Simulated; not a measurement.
Someone proposes this structure and relaxes it. TiHCl3, start shape: square planar, trans Cl/Cl, Cl/H.

```xyz
5

Ti     0.1480     0.0000     0.0000
H      2.1389     0.0000     0.0000
Cl     0.1480     2.7309     0.0000
Cl    -2.5829     0.0000     0.0000
Cl     0.1480    -2.7309     0.0000
```
Charge 0, spin multiplicity 1.

The numbers are results of PBE0/def2-TZVP, restricted, not measurements.

After 8 energy evaluations the energy has fallen by 388.7 kJ/mol and the intended bonds are there, in a shape that is four-coordinate with largest angles of 180° and 160°, trans Cl/Cl, Cl/H. The end point (C2v): saddle of order 2, 820i, 55i cm⁻¹. The lowest imaginary mode moves mainly H2. The symmetry of the start probably held the run here.
Displaced along the 820i cm⁻¹ mode, the structure relaxes by a further 214.7 kJ/mol and now the bonds are those of the previous point, in a shape that is four-coordinate with largest angles of 116° and 116° (now against before: Cl–Ti 2.16 against 2.21/2.26 Å; the H–Ti–Cl angle that was 180° closes by 78°). The end point (C3v): minimum.

Final distances Ti1–H2 1.660 Å, Ti1–Cl3 2.163 Å, Ti1–Cl4 2.163 Å, Ti1–Cl5 2.163 Å; angles at Ti1 102, 102, 102, 116, 116, 116°.

Bonds are judged by distance (1.2 times the sum of covalent radii, 1.32 for bridging hydrogen, 1.5 where pieces are held stiffly; atoms across a flat four-ring of two O, N, S or halogen bridges, and doubly bridged s-block atoms, are not joined).
